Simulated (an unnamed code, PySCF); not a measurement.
Ga(F)(Cl)2(OH2) (Cl2FGaH2O), SMILES O.[F][Ga]([Cl])[Cl] (of its parts, which are bonded in the computed structure), neutral, multiplicity 1.

The structure is a stationary point at B3LYP-D3(BJ)/def2-SVP. The structure was generated by enumeration; whether it is a known compound was not checked.

Vertical ionisation energy (IE) and electron affinity (EA) in eV. Rows of orbital energies are one-electron estimates. Where ΔSCF, EOM or ADC give a negative EA the extra electron is unbound and the value depends on the basis.

```csv
level,IE,EA
"−ε(HOMO), −ε(LUMO), HF/def2-TZVP (PySCF)",…,…
"−ε(HOMO), −ε(LUMO), PBE/def2-TZVP (PySCF)",7.59,2.12
"ΔSCF, CAM-B3LYP/def2-SVPD (unnamed code), final states of multiplicity 2 and 2",11.63,0.07
"ΔSCF, PBE/def2-SVPD (unnamed code), final states of multiplicity 2 and 2",10.84,0.33
```

### Question
Fill in the missing entries. (Estimate from the structure and the level; the computed values follow.)

### Answer

- −ε(HOMO), −ε(LUMO), HF/def2-TZVP (PySCF), IE: 12.40
- −ε(HOMO), −ε(LUMO), HF/def2-TZVP (PySCF), EA: -2.10

### Question
What vertical singlet–triplet gap does ΔSCF give with CAM-B3LYP/def2-SVPD (unnamed code) and with PBE/def2-SVPD (unnamed code)? (An estimate is asked for; the answer gives what the named calculation found.)

### Answer
6.50 and 5.60 eV (triplet above singlet where positive).
